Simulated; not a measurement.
Results of a calculation; reference values are marked as such.
Species: the meitnerium anion Mt0.5-. Configuration: [Rn] 5f14 6d8.5 7s1 (fractional occupations, a model configuration). Level of theory: Dirac Kohn-Sham, PBE, spin-unpolarised, spherical densities, finite nucleus; open shells are shared between the two j in proportion to 2j + 1; Fermi nuclear charge, rms radius 6.02 fm (estimated from 0.836 A^(1/3) + 0.57 fm) (a radial shooting solver on a logarithmic mesh with Libxc functionals).

Radial electron density D(r) = 4 pi r^2 rho(r):

r (bohr)  D(r) (e/bohr)
0.000869          53.50
0.001012          62.77
0.001187          73.76
0.001393          86.03
0.001622          98.76
0.001903          113.1
0.002233          128.2
0.002621          143.3
0.003051          157.2
0.003581          170.5
0.004202          181.5
0.004892          188.8
0.00574           192.5
0.006736          191.6
0.007842          186.8
0.009203          178.8
0.0108            170.0
0.01257           163.7
0.01475           162.5
0.01731           168.9
0.02016           181.8
0.02365           199.3
0.02776           214.2
0.03232           219.7
0.03792           213.0
0.0445            197.3
0.05181           183.9
0.0608            183.0
0.07135           198.1
0.08372           217.3
0.09747           220.9
0.1144            200.3
0.1342            168.4
0.1563            152.0
0.1834            159.2
0.2152            171.8
0.2505            162.2
0.294             125.8
0.345             87.30
0.4016            69.66
0.4713            68.52
0.5531            67.93
0.6439            59.30
0.7556            45.46
0.8867            33.08
1.032             24.52
1.211             17.90
1.422             12.79
1.655             9.045
1.942             6.158
2.279             4.107
2.675             2.640
3.114             1.638
3.654            0.9141
4.288            0.4627
4.992            0.2205
5.858           0.09136
6.874           0.03398
8.003           0.01195
9.391          0.003545

D(r) has 5 maxima, at r = 0.00602, 0.0323, 0.0929, 0.220, 0.507 bohr, and minima at 0.0141, 0.0566, 0.160, 0.439 bohr, inside which lie 2.22, 10.59, 30.27, 63.66 electrons.

Run time: the run behind this took 0.37 s of wall time on one thread (processor not recorded).
